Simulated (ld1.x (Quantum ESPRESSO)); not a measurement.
**PBEsol TM dataset for Ag, fully relativistic all-electron reference.**

- Element: Ag (Z = 47)
- Generator: ld1.x (Quantum ESPRESSO) 7.5
- Type: norm-conserving Troullier–Martins (Kleinman–Bylander form)
- Functional: PBEsol
- Relativity: fully relativistic
- Frozen core: [Ar] 3d10
- Valence charge: 19
- Reference configuration: 4s2 4p6 4d8 5s0 5p0 (charge +3)
- Partial waves: 4s (bound): rc 0.85 bohr; 4d (bound): rc 1.75 bohr; 4p (bound): rc 1.50 bohr
- Local potential: the p channel
- Core correction: a·sin(br)/r model core inside 0.80 bohr

Open shells are filled in proportion to 2j + 1 (rel_dist='average').

Task: Does the generator finish with these settings?

Result: Yes, a potential is produced.

Task: Tests: 4s2 4p6 4d10 5s1 5p0; 4s2 4p6 4d10 5s0 5p0; 4s2 4p6 4d9 5s0 5p0; 4s2 4p6 4d10 5s0 5p1; 4s2 4p6 4d9 5s1 5p1; 4s1 4p6 4d10 5s1 5p0; 4s2 4p6 4d9 5s2 5p0. Which has the largest error in its energy relative to the reference configuration, and how large is it?

Result: 4s2 4p6 4d9 5s2 5p0, with +483 meV (all-electron minus pseudo) on -61.99 eV.

A Bessel basis up to 400 Ry misses an occupied level by 1.82 Ry, so cutoffs and ghosts were not judged. The potential misses its own reference levels by up to 3.5 eV, so it is not fit for use.

The run behind this took 2.4 s (wall time) on one thread (processor not recorded).
